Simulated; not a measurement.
Reactions of `C[SiH](F)CCl`.

Isolated molecules relaxed with PBE0-D4/def2-TZVP; ΔE leaves out vibrations. CCSD(T)/CBS is the MP2 limit (def2-TZVPP, def2-QZVPP) plus CCSD(T) − MP2 in def2-TZVPP, frozen cores. This one scheme is used for every species, atoms too. No spin–orbit coupling; open shells (•) take unrestricted orbitals. Spin–orbit coupling would lower the free atoms: a little for C, Cl, F, Si. One conformer a species, not always the lowest.

(1) Order these by ΔE at CCSD(T)/CBS, lowest first. (An estimate is asked.)
A. `C[SiH](F)CCl` + `N[SiH](Cl)Cl` → `C[SiH](F)N[SiH](Cl)Cl` + `CCl`
B. `C[SiH](F)CCl` + `CN[SiH3]` → `C[SiH](F)N[SiH3]` + `CCCl`
C. `C[SiH](F)CCl` + `CC(F)CF` → `C[SiH](F)CF` + `CC(F)CCl`
D. `C[SiH](F)CCl` → `[CH2][SiH](C)F`• + Cl•
E. `C[SiH](F)CCl` → 2 C• + Cl• + F• + 6 H• + Si•
F. `C[SiH](F)CCl` → `C[SiH](Cl)CF`
G. `C[SiH](F)CCl` + `C=N` → `C=N[SiH](F)CCl` + CH₄
H. `C[SiH](F)CCl` → `CCl` + `C[Si]F`

Largest T1 diagnostic: 0.014, for `C[Si]F`.

Answers

(1) B (-1.38 eV), A (-0.83 eV), G (-0.49 eV), C (+0.20 eV), F (+0.84 eV), H (+2.04 eV), D (+3.65 eV), E (+42.11 eV).

Wall times of runs on species here: PBE0-D4/def2-TZVP vibrational analysis (9 runs), 1.7 s to 2.8 min each. They ran on 2 to 4 threads of various AMD EPYC and Arm Neoverse processors (where recorded). Some shared hosts; development build.
